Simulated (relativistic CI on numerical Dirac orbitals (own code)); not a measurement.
# Rf⁵²⁺: q coefficients and field-shift factors

Computed by Dirac-Coulomb-Breit CI, KLI orbitals optimised for each configuration, derivatives by finite differences, unscaled Slater integrals, QED left out (own radial code, finite nucleus).

CI space (outside the closed core [Kr] 4d10): 4f6, 4f5 5s, 4f4 5s2. Levels of other configurations are missing.

With x = (α/α₀)² − 1 an excitation energy changes as ω = ω₀ + qx; K = 2q/ω₀ is the relative enhancement. Terms are leading LS components, so labels can repeat. The field-shift factor is F = δν/δ⟨r²⟩ for the transition from the lowest level.

Lowest level 4f6 3P_0.

```tsv
Level	ω₀ (cm⁻¹)	q (cm⁻¹)	F (GHz/fm²)
4f6 5D_1	182865	211600	45.3
4f6 5D_2	256925	233000	52.5
4f6 3H_6	257396	201500	47.4
4f6 3F_3	286483	228100	53
4f6 5G_4	307853	229900	54.4
4f6 3H_5	311799	225700	53.9
4f6 7F_0	393609	420000	91.2
4f6 7F_2	407272	394200	87.4
4f6 5G_6	432696	415600	92.7
4f6 7F_3	440252	420000	93.5
4f6 7F_1	459326	433800	96.7
4f6 3K_7	461178	407300	92.7
4f6 7F_4	462320	424100	95.3
```

At this charge energies of transitions that change n are usually good to better than 1 %, and those within a shell (Δn = 0) to a few per cent.

Task: Which transition from the lowest level has the largest |K|?

Result: 4f6 5D_1 at 182865 cm⁻¹, K = 2.31.
